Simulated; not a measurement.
Exchange energies: the exact (Fock) value of the Kohn-Sham orbitals and density-functional approximations, as 100 (|E| - |E exact|)/|E exact|, negative where the magnitude is too small. Species: Rg [Rn] 5f14 6d10 7s1; He [He]; Lu2+ [Xe] 4f14 6s1; Bh [Rn] 5f14 6d5 7s2. All-electron calculation, non-relativistic Kohn-Sham, PBE, spin-polarised, spherical densities, point nucleus. Program: a radial shooting solver on a logarithmic mesh with Libxc functionals. Every spin shell is full or empty, so the densities are truly spherical. Functionals are evaluated on that one density, not self-consistently.

functional             Rg        He      Lu2+        Bh
exact (hartree)  -586.915  -1.01337  -282.129  -553.071
LDA                 -3.29    -13.63     -3.82     -3.33
PBE                 -0.35     -0.82     -0.13     -0.33
revPBE              -0.29     +0.66     -0.03     -0.27
RPBE                -0.26     +0.93     +0.01     -0.24
PW91                +0.01     -0.51     +0.27     +0.03
OPTX                +2.24     +0.35     +1.97     +2.23
WC                  -0.56     -2.95     -0.44     -0.55
AM05                -3.15    -10.37     -3.59     -3.18
B86b                -0.05     +0.16     +0.24     -0.03
EV93                -0.61     +5.36     -0.25     -0.58
APBE                +0.15     +0.82     +0.50     +0.18
r2SCAN              -0.27     +0.68     +0.01     -0.25
Tao-Mo              -0.84     +0.90     -0.62     -0.83
MVS                 +0.01     +0.74     +0.21     +0.02

Cost: 4 timed runs behind this took 0.09 to 0.42 s of wall time each, on one thread (processor not recorded).
